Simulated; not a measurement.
Species: Mo2+. Configuration: [Kr] 4d4. Calculated with a radial shooting solver on a logarithmic mesh with Libxc functionals: Dirac Kohn-Sham, BLYP, spin-unpolarised, spherical densities, point nucleus; open shells fill j = l - 1/2 first.

Normalised radial functions P(r) = r R(r) (large component), r in bohr:

r	4p3/2	4d3/2	4d5/2
0.00464	0.0067	0.0001	0.0000
0.005274	0.0085	0.0001	0.0001
0.006042	0.0110	0.0001	0.0001
0.006922	0.0141	0.0002	0.0002
0.007931	0.0181	0.0003	0.0002
0.009086	0.0231	0.0004	0.0003
0.01041	0.0294	0.0006	0.0005
0.01193	0.0372	0.0008	0.0007
0.01366	0.0470	0.0012	0.0011
0.01565	0.0589	0.0017	0.0016
0.01793	0.0734	0.0025	0.0023
0.02055	0.0908	0.0036	0.0033
0.02354	0.1115	0.0051	0.0047
0.02697	0.1355	0.0073	0.0068
0.0309	0.1629	0.0103	0.0097
0.0354	0.1933	0.0145	0.0137
0.04056	0.2258	0.0203	0.0192
0.04647	0.2592	0.0281	0.0267
0.05324	0.2912	0.0385	0.0368
0.06099	0.3187	0.0521	0.0500
0.06988	0.3378	0.0697	0.0672
0.08006	0.3437	0.0920	0.0890
0.09099	0.3326	0.1176	0.1141
0.1042	0.2981	0.1500	0.1461
0.1194	0.2365	0.1875	0.1831
0.1368	0.1461	0.2288	0.2241
0.1568	0.0288	0.2719	0.2671
0.1796	-0.1082	0.3135	0.3088
0.2058	-0.2524	0.3489	0.3447
0.2357	-0.3859	0.3724	0.3691
0.2701	-0.4874	0.3777	0.3758
0.3094	-0.5350	0.3587	0.3586
0.3545	-0.5109	0.3105	0.3124
0.4062	-0.4061	0.2304	0.2346
0.4653	-0.2234	0.1192	0.1257
0.5331	0.0205	-0.0186	-0.0100
0.6108	0.2969	-0.1748	-0.1646
0.6998	0.5689	-0.3376	-0.3266
0.8017	0.7990	-0.4936	-0.4825
0.9185	0.9558	-0.6286	-0.6184
1.052	1.0201	-0.7298	-0.7213
1.206	0.9904	-0.7883	-0.7820
1.381	0.8830	-0.8013	-0.7977
1.57	0.7360	-0.7747	-0.7738
1.799	0.5612	-0.7122	-0.7137
2.061	0.3940	-0.6235	-0.6271
2.361	0.2534	-0.5193	-0.5243
2.705	0.1481	-0.4098	-0.4155
3.099	0.0779	-0.3047	-0.3103
3.55	0.0364	-0.2116	-0.2165
4.067	0.0148	-0.1358	-0.1396
4.66	0.0052	-0.0793	-0.0820
5.339	0.0015	-0.0415	-0.0432
6.116	0.0004	-0.0193	-0.0202

4p3/2: eigenvalue -55.683 eV, 2 radial nodes at r = 0.162, 0.528 bohr, <r> = 1.24 bohr, 90 % of the charge inside 1.83 bohr. 4d3/2: eigenvalue -20.813 eV, 1 radial node at r = 0.524 bohr, <r> = 1.73 bohr, 90 % of the charge inside 2.74 bohr. 4d5/2 (empty): eigenvalue -20.565 eV, 1 radial node at r = 0.528 bohr, <r> = 1.75 bohr, 90 % of the charge inside 2.76 bohr.

Cost: the calculation behind this needed 0.16 s of wall time on one thread (processor not recorded).
